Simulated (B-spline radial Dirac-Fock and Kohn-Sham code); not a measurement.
## Ac³⁺: non-radiative channels of the 4d3/2 vacancy

System: the Ac³⁺ ion, [Xe] 4f14 5d10 6s2 6p6, inside a Watson sphere of charge -3 and radius 2.4 Å (a model of the Madelung potential; inside it an electron's potential energy is raised by 18.0 eV).

Input of the calculation (task.json; shells as n, l, electrons):

```json
{"items": [{
  "Z": 89,
  "q": 3,
  "cfg": [[1, 0, 2], [2, 0, 2], [2, 1, 6], [3, 0, 2], [3, 1, 6], [3, 2, 10], [4, 0, 2], [4, 1, 6], [4, 2, 10], [4, 3, 14], [5, 0, 2], [5, 1, 6], [5, 2, 10], [6, 0, 2], [6, 1, 6]],
  "A": 227,
  "rrms": 5.6697,
  "watson": [-3, 2.4],
  "do": ["binding", "quiet", "decay"],
  "holes": ["K", "L1", "L2", "L3", "M1", "M2", "M3", "M4", "M5", "N1", "N2", "N3", "N4", "N5", "N6", "N7"]
}]}
```

Launch: `python xray_run.py task.json out`

Method: a relativistic independent-particle model: LDA orbitals of the hole state, radiative multipoles to third order, Auger rates from the Coulomb interaction with a continuum orbital, Dirac-Fock energies. Computed with a B-spline atomic structure program. Kinetic energies are configuration averages from the vacuum level; the two-hole energies are estimated from single-hole states.

```tsv
transition	kinetic energy (eV)	width (meV)	share (%)
N4-N6N7	3.87	136	2.3
N4-N6O1	46.12	733	12.3
N4-N6O2	107.6	638	10.7
N4-N6O3	151.6	809	13.5
N4-N6O4	245.5	778	13.0
N4-N6O5	251.9	815	13.6
N4-N7O4	253.8	844	14.1
N4-N6P1	296.2	143	2.4
N4-N6P3	325.0	129	2.2
N4-O4O5	487.3	126	2.1
```

Coster-Kronig rates are the weakest part of this model and often come out 1.5 to 2.5 times too large. The listed channels hold 86 % of the non-radiative rate. Summed by principal shells, of 5.98 eV in all: NNO 81.4 %, NOO 8.5 %, NNP 6.8 %, NNN 2.5 %, NOP 0.8 %.
